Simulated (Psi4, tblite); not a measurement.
Dimer C2H7Al ··· CO (SMILES [CH3][AlH][CH3] and [C-]#[O+]) at R = 2.74 Å between the centres of mass, closest contact 1.91 Å (a higher rigid-body minimum at GFN2-xTB). Geometry in Å and degrees:

```
Al
H 1 1.5884
C 2 1.9086 1 67.90
O 3 1.1249 2 110.65 1 -132.18
C 1 1.9590 2 120.14 3 -109.02
H 5 1.0915 1 113.30 2 -4.02
H 5 1.0948 6 107.89 1 123.36
H 5 1.0954 6 107.60 7 114.03
C 1 1.9590 2 120.14 3 70.95
H 9 1.0915 1 113.30 2 -3.69
H 9 1.0948 10 107.87 1 123.33
H 9 1.0954 10 107.61 11 114.03
```

- GFN2-xTB (tblite)
- SAPT0/jun-cc-pVDZ, frozen core (Psi4)
- PBE/def2-TZVP, counterpoise-corrected (Psi4)
- PBE-D3(BJ)/def2-TZVP, counterpoise-corrected (Psi4)
- wB97M-V/def2-TZVP, counterpoise-corrected (Psi4)
- HF/aug-cc-pVTZ, counterpoise-corrected (Psi4)
- MP2/aug-cc-pVTZ = DF-MP2/aug-cc-pVTZ, frozen core, counterpoise-corrected (Psi4)
- SCS-MP2/aug-cc-pVTZ = Psi4 1.11 with DF-SCS-MP2/aug-cc-pVTZ, frozen core, counterpoise-corrected

Q: What interaction energy does each level give?

A: 
```csv
method,E_int / kcal/mol
GFN2-xTB,-15.92
PBE-D3(BJ)/def2-TZVP,2.33
PBE/def2-TZVP,4.10
wB97M-V/def2-TZVP,10.99
MP2/aug-cc-pVTZ,12.76
SAPT0/jun-cc-pVDZ,13.95
SCS-MP2/aug-cc-pVTZ,15.71
HF/aug-cc-pVTZ,26.11
```
